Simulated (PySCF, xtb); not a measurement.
Ga2(mu-NH2)2(Me)4 (C4H16Ga2N2), SMILES [CH3][Ga]([CH3])[NH2].[Ga]([CH3])([NH2])[CH3] (of the two monomers; the molecule is their bridged dimer), neutral, multiplicity 1.

GFN2-xTB (xtb) at its own geometry gives an orbital gap of 5.81 eV and a dipole moment of 0.02 D.

Geometry optimised at PBE0-D3(BJ)/def2-SVP. The isomer is the one that the SMILES or the coordinates give; other isomers of the formula were not compared. Other conformers were not sampled.

Q: What does ωB97X/def2-SVP run with PySCF give? (An estimate is asked for; the answer gives what the named calculation found.)

A: gap 12.32 eV (levels -9.53 and 2.79 eV), dipole 0.01 D.
